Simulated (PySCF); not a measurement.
- PBE0-D3(BJ)/def2-SVP geometry
- PBE0/pcSseg-1 with gauge-including orbitals
- code: PySCF 2.14.0 with density-fitted response routines
- averaged over atoms made equivalent by symmetry, fast rotation or ring inversion, in vacuum, no relativistic terms, one conformer

Shifts are taken against calculated references (same method and geometry level): ¹H and ¹³C against TMS. Shifts are as computed. Against solution values, carbons near 30 ppm lie about +2 ppm off and those near 130 ppm about +5 ppm. Of 1313 compounds with measured shifts, 239 miss one by over three times the rms of a fit or turn the order of signals round; such compounds aren't used in these exercises. OH and NH positions are gas-phase values without hydrogen bonding to other molecules.

Question: Order these molecules by the shift of their most deshielded carbon, lowest δ first.
A. [SiH3]Cc1cn2ccccc2n1
B. CN[SiH2]F
C. [SiH3]O[SiH2]Oc1ccccc1
D. C=C(C)C#Cc1nccn1[SiH3]

Answer: B (25.7 ppm, methyl carbon bonded to N), D (139.1 ppm, substituted aromatic carbon next to a ring nitrogen), A (152.3 ppm, substituted aromatic carbon next to a ring nitrogen), C (160.5 ppm, aromatic carbon bearing oxygen).

Question: Order these molecules by the shift of their most deshielded carbon-bound hydrogen, lowest δ first.
A. CN[SiH2]F
B. [SiH3]Cc1cn2ccccc2n1
C. C=C(C)C#Cc1nccn1[SiH3]

Answer: A (2.53 ppm, hydrogen on a methyl carbon bonded to N), C (7.27 ppm, hydrogen on an aromatic CH next to a ring nitrogen), B (8.03 ppm, hydrogen on an aromatic CH next to a ring nitrogen).

Question: How many ¹³C and ¹H signals does each give (equivalence by symmetry and fast rotation, but not about amide C–N or C=N bonds)? `[SiH3]O[SiH2]Oc1ccccc1`, `C=C(C)C#Cc1nccn1[SiH3]`, `CN[SiH2]F`, `[SiH3]Cc1cn2ccccc2n1`

Answer: [SiH3]O[SiH2]Oc1ccccc1: 4 C, 5 H; C=C(C)C#Cc1nccn1[SiH3]: 8 C, 6 H; CN[SiH2]F: 1 C, 3 H; [SiH3]Cc1cn2ccccc2n1: 8 C, 7 H.

Time and hardware: 4 timed runs behind this (PBE0/pcSseg-1 NMR shielding; inputs of 10 to 21 atoms) needed 5.8 to 63 s of wall time each, on one thread of Arm Neoverse V2 (where recorded). Some hosts were shared, so the times are rough.
